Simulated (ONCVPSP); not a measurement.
## Before and after: ONCV potential for Md

ONCVPSP 4.0.1 input, shortened (lines: element, Z, core and valence counts, functional; n l f; lmax; l rc ep ncon nbas qcut; lloc lpopt rc5 dvloc0; l nproj debl; icmod fcfact rcfact), PBEsol, scalar-relativistic:

```
  Md 101.00   13    4  -116133      upf
    1    0    2.00
    2    0    2.00
    2    1    6.00
    3    0    2.00
    3    1    6.00
    3    2   10.00
    4    0    2.00
    4    1    6.00
    4    2   10.00
    4    3   14.00
    5    0    2.00
    5    1    6.00
    5    2   10.00
    5    3   13.00
    6    0    2.00
    6    1    6.00
    7    0    1.00
    3
    0    2.00    0.00    4    8    7.10
    1    2.55    0.00    4    7    6.40
    2    2.00    0.33    3    7    5.30
    3    1.00    0.00    3    6   12.20
    4    3    1.00   -1.00
    0    2    3.00
    1    1    1.80
    2    2    3.10
    3    1    1.90
    3    5.50    1.45
```

In the d channel the program set the typed energies aside and used 0.050, 3.150 Ha.

Change: p: ncon 5, nbas 8.

Cutoffs: the cutoffs (Ha) at which the residual kinetic energy of the hardest occupied pseudo-wave falls to 1 and 0.1 mHa per electron; they do not see the model core or the augmentation charge, which bear on the density cutoff. Errors are all-electron minus pseudo energies relative to the spin-unpolarised reference configuration.

Problem. How do hardness, ghosts and transferability respond?

Solution. The potential gets neither clearly harder nor softer (77 Ha and 169 Ha → 77 Ha and 169 Ha); both files keep a bound ghost (p, s); of the 4 tests that both files solve, the error grows in 1 and shrinks in 0 by more than 15 % and 0.3 meV (median size 11.1 → 13.0 meV); the range in which the p phases agree widens (upper end 0.3 → 3.8).

| quantity | base | changed |
| --- | --- | --- |
| cutoff, loose | 77 Ha | 77 Ha |
| cutoff, tight | 169 Ha | 169 Ha |
| loose cutoff by channel | s 16 Ha, p 6.7 Ha, f 77 Ha | s 16 Ha, p 11 Ha, f 77 Ha |
| bound ghosts | s, p | s, p |
| GHOST(+) flags under 300 eV | d at 139.5 eV | d at 139.5 eV |
| error for 5f13 6s2 6p6 7s2, meV [ΔE -6.83 eV] | +5.1 | +5.2 |
| error for 5f13 6s2 6p6 7s0, meV [ΔE 12.69 eV] | -9.3 | -9.3 |
| error for 5f12 6s2 6p6 7s0, meV [ΔE 40.67 eV] | -13 | -17 |
| error for 5f12 6s2 6p6 7s2, meV [ΔE 4.95 eV] | +16 | +17 |
| s: phases at 2.02 bohr within 0.05 rad from the reference energy up to (Ha; the scan ends near 5) | to the end of the scan | to the end of the scan |
| p: phases at 2.59 bohr within 0.05 rad from the reference energy up to (Ha; the scan ends near 5) | 0.3 | 3.8 |
| d: phases at 2.02 bohr within 0.05 rad from the reference energy up to (Ha; the scan ends near 5) | 4.2 | 4.2 |
| f: phases at 1.02 bohr within 0.05 rad from the reference energy up to (Ha; the scan ends near 5) | to the end of the scan | to the end of the scan |
| rms error of d²Exc/dni dnj with the model core, mHa | 1.39 | 1.35 |

 A true bound ghost makes a file unfit for plane-wave use even where its test errors are small: the radial tests pick states by their node count and pass the ghost by.

Cost: of two timed runs behind this, the shorter took 6.2 s of wall time and the longer 6.3 s, on one thread (processor not recorded).
